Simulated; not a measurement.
All-electron atom: the thallium ion Tl+ in [Hg].

Calculated with a radial shooting solver on a logarithmic mesh with Libxc functionals: non-relativistic Kohn-Sham, AM05, spin-unpolarised, spherical densities, point nucleus; relativity is left out, which matters for an element this heavy.

Energy parts (eV):
| part | energy |
|---|---|
| total | -515844.00 |
| kinetic | 515684.89 |
| electron-nucleus | -1227690.10 |
| Hartree | 205607.72 |
| exchange-correlation | -9446.51 |

Orbitals (lengths in bohr, moments of r in powers of bohr; r(90%) holds 90 % of the orbital's charge):
1s: occ. 2; eigenvalue (eV) -76952.53; <r> 0.01870; <r^2> 0.0004670; <r^4> 5.493e-07; r(90%) 0.0332
2s: occ. 2; eigenvalue (eV) -12931.69; <r> 0.07866; <r^2> 0.007248; <r^4> 0.00008798; r(90%) 0.120
2p: occ. 6; eigenvalue (eV) -12448.74; <r> 0.06643; <r^2> 0.005341; <r^4> 0.00005497; r(90%) 0.107
3s: occ. 2; eigenvalue (eV) -3069.004; <r> 0.1981; <r^2> 0.04469; <r^4> 0.002967; r(90%) 0.289
3p: occ. 6; eigenvalue (eV) -2839.467; <r> 0.1885; <r^2> 0.04107; <r^4> 0.002613; r(90%) 0.280
3d: occ. 10; eigenvalue (eV) -2410.383; <r> 0.1644; <r^2> 0.03153; <r^4> 0.001726; r(90%) 0.254
4s: occ. 2; eigenvalue (eV) -673.0717; <r> 0.4342; <r^2> 0.2122; <r^4> 0.06463; r(90%) 0.620
4p: occ. 6; eigenvalue (eV) -572.9579; <r> 0.4373; <r^2> 0.2168; <r^4> 0.06910; r(90%) 0.632
4d: occ. 10; eigenvalue (eV) -388.1808; <r> 0.4426; <r^2> 0.2258; <r^4> 0.08004; r(90%) 0.658
4f: occ. 14; eigenvalue (eV) -138.4941; <r> 0.4573; <r^2> 0.2502; <r^4> 0.1220; r(90%) 0.725
5s: occ. 2; eigenvalue (eV) -110.7085; <r> 0.9741; <r^2> 1.064; <r^4> 1.639; r(90%) 1.39
5p: occ. 6; eigenvalue (eV) -77.7247; <r> 1.051; <r^2> 1.246; <r^4> 2.329; r(90%) 1.52
5d: occ. 10; eigenvalue (eV) -25.3502; <r> 1.353; <r^2> 2.138; <r^4> 8.039; r(90%) 2.06
6s: occ. 2; eigenvalue (eV) -13.8599; <r> 2.677; <r^2> 8.093; <r^4> 100.7; r(90%) 3.91
6p: occ. 0; eigenvalue (eV) -8.2036; <r> 3.332; <r^2> 12.66; <r^4> 257.1; r(90%) 4.96

The highest occupied level is 6s at -13.860 eV. Virial ratio -V/T = 2.00031. The electron density at the nucleus is 3.813e+05 e/bohr^3. The density falls to 0.001 e/bohr^3 at r = 4.16 bohr. For comparison, the ionisation energy in NIST's Atomic Spectra Database is 20.428 eV (measured). In exact Kohn-Sham theory the highest level is minus the ionisation energy, but local and semilocal functionals leave it too shallow, through self-interaction and a potential that decays too fast; potentials with the right tail come closer.

The run behind this took 0.19 s (wall time) on one thread (processor not recorded).
